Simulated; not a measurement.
Relaxation path of [W(O)2(OH)2]+ (intended: bonds 2 H–O, 4 O–W) (torsions set: O4-W1-O6-H7 = 90 deg, O6-W1-O4-H5 = 60 deg). Method: PBE0/def2-TZVP with def2 ECPs, unrestricted.

```xyz
7

W      0.5114    -0.0035     0.0594
O      1.6261     0.7930    -0.9388
O      1.3091    -0.8053     1.3221
O     -0.4423    -1.2469    -0.9517
H     -1.0060    -1.6727    -1.6123
O     -0.6853     1.2318     0.7772
H     -1.3128     1.7037     1.3440
```
Charge +1, spin multiplicity 2.

Energy above the end point at the optimiser's evaluations (trial steps that it rejected included):

```json
[
 {"evaluation": "1", "kcal/mol": "13.15"},
 {"evaluation": "2", "kcal/mol": "3.21"},
 {"evaluation": "4", "kcal/mol": "2.13"},
 {"evaluation": "5", "kcal/mol": "1.99"},
 {"evaluation": "6", "kcal/mol": "1.82"},
 {"evaluation": "8", "kcal/mol": "1.31"},
 {"evaluation": "9", "kcal/mol": "1.23"},
 {"evaluation": "10", "kcal/mol": "0.94"},
 {"evaluation": "12", "kcal/mol": "0.67"},
 {"evaluation": "13", "kcal/mol": "1.10"},
 {"evaluation": "14", "kcal/mol": "0.36"},
 {"evaluation": "15", "kcal/mol": "0.25"},
 {"evaluation": "17", "kcal/mol": "0.08"},
 {"evaluation": "18", "kcal/mol": "0.02"},
 {"evaluation": "19", "kcal/mol": "0.01"},
 {"evaluation": "21", "kcal/mol": "0.00"},
 {"evaluation": "22", "kcal/mol": "0.00"},
 {"evaluation": "23", "kcal/mol": "0.00"},
 {"evaluation": "25", "kcal/mol": "0.00"},
 {"evaluation": "26", "kcal/mol": "0.00"}
]
```

Distances along the way (Å):

| evaluation | W1–O2 | W1–O4 | W1–O6 |
|---|---|---|---|
| 1 | 1.70 | 1.86 | 1.86 |
| 6 | 1.75 | 1.81 | 1.81 |
| 11 | 1.77 | 1.81 | 1.81 |
| 16 | 1.82 | 1.82 | 1.82 |
| 21 | 1.83 | 1.81 | 1.81 |
| 26 | 1.83 | 1.81 | 1.81 |

Outcome: the intended bonds are there; minimum (Cs). Spin–orbit coupling is left out, which matters for heavy atoms. The multiplicity was held at 2; other spin states were not compared, and one may lie lower. <S²> = 0.78.
